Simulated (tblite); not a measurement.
Species: C6H12N (doublet state).
Bonds: C1–C2, C2–C3, C3–C4, C4–C5, C5–N6, N6–C7, C1–C7. Hydrogens: H8 on C1; H9, H10 on C2; H11, H12 on C3; H13, H14 on C4; H15, H16 on C5; H17 on N6; H18, H19 on C7.

Computed geometry: GFN2-xTB, gas phase. This method treats the open shell by occupation alone, without spin polarisation.

Entries marked ? are missing. Bonds in one row agree within 0.01 Å.

```tsv
coordinate	value
C1–C2	1.484 Å
C2–C3	1.531 Å
C3–C4	?
C4–C5	?
C5–N6	?
N6–C7	?
C1–C7	1.477 Å
C1–H8	1.078 Å
C2–H9, C2–H10	1.100 Å
C3–H11, C3–H12	1.092 Å
C4–H13, C4–H14	1.093 Å
C5–H15, C5–H16	1.095 Å
N6–H17	1.017 Å
C7–H18, C7–H19	1.094 Å
C2–C1–C7	?
C1–C2–C3	115.2°
C2–C3–C4	113.3°
C3–C4–C5	?
C4–C5–N6	116.7°
C5–N6–C7	115.0°
C1–C7–N6	?
```

Estimate the withheld lengths and angles.

- C3–C4 = 1.530 Å, drawn single (both ends carbon bonded to 2 C and 2 H); 0.01 Å above the sum of covalent radii, 1.52 Å.
- C4–C5 = 1.537 Å, drawn single (ends: carbon bonded to 2 C and 2 H; carbon bonded to C, N and 2 H); 0.02 Å above the sum of covalent radii, 1.52 Å.
- C5–N6 = 1.445 Å, drawn single (ends: carbon bonded to C, N and 2 H; nitrogen bonded to 2 C and H); 0.03 Å below the sum of covalent radii, 1.47 Å.
- N6–C7 = 1.474 Å, drawn single (ends: nitrogen bonded to 2 C and H; carbon bonded to C, N and 2 H); equal to the sum of covalent radii, 1.47 Å.
- C2–C1–C7 = 123.6°, at the carbon bonded to 2 C and H, inside a 7-membered ring; the outer atoms are 2.609 Å apart.
- C3–C4–C5 = 113.5°, at the carbon bonded to 2 C and 2 H, inside a 7-membered ring; the outer atoms are 2.565 Å apart.
- C1–C7–N6 = 112.6°, at the carbon bonded to C, N and 2 H, inside a 7-membered ring; the outer atoms are 2.455 Å apart.

Radii are Cordero's, carbon taken as 0.76, 0.73 or 0.69 Å for four, three, and two or fewer neighbours.

Its GFN2-xTB frequencies are all real (lowest 65 cm⁻¹). Torsions: C7–C1–C2–C3 -13°, C1–C2–C3–C4 -57°, C2–C3–C4–C5 83°, C3–C4–C5–N6 -67°.

Hardware: one thread of an Arm Neoverse V2, shared host. Cost: 0.47 s wall. These figures are those of the optimisation.

One conformer stands for the species.
